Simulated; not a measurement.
Kinetic energies: the exact non-interacting value of the Kohn-Sham orbitals and orbital-free approximations, as 100 (|E| - |E exact|)/|E exact|, negative where the magnitude is too small. Species: As [Ar] 3d10 4s2 4p3; In2+ [Kr] 4d10 5s1; Ag+ [Kr] 4d10; Cn [Rn] 5f14 6d10 7s2. All-electron calculation, non-relativistic Kohn-Sham, exchange-only B88, spin-polarised, spherical densities, point nucleus. Program: a radial shooting solver on a logarithmic mesh with Libxc functionals. Every spin shell is full or empty, so the densities are truly spherical. Functionals are evaluated on that one density, not self-consistently.

| functional | As | In2+ | Ag+ | Cn |
|---|---|---|---|---|
| exact (hartree) | 2234.37 | 5739.38 | 5197.51 | 40937.9 |
| Thomas-Fermi | -6.09 | -5.32 | -5.39 | -4.13 |
| TF + vW | +41.66 | +36.52 | +37.02 | +27.46 |
| LC94 | -0.02 | +0.08 | +0.07 | +0.04 |
| APBEK | +0.06 | +0.13 | +0.13 | +0.05 |
| revAPBEK | +0.29 | +0.31 | +0.31 | +0.17 |
| Thakkar | -0.51 | -0.56 | -0.55 | -0.86 |
| Pearson | -1.16 | -0.92 | -0.93 | -0.74 |
| LKT | +22.51 | +19.35 | +19.65 | +14.03 |
| DePristo-Kress | -0.12 | -0.08 | -0.08 | -0.20 |
| Ernzerhof | -0.42 | -0.39 | -0.39 | -0.45 |

Timing: 4 timed runs behind this needed 0.21 to 0.4 s of wall time each, on one thread (processor not recorded).
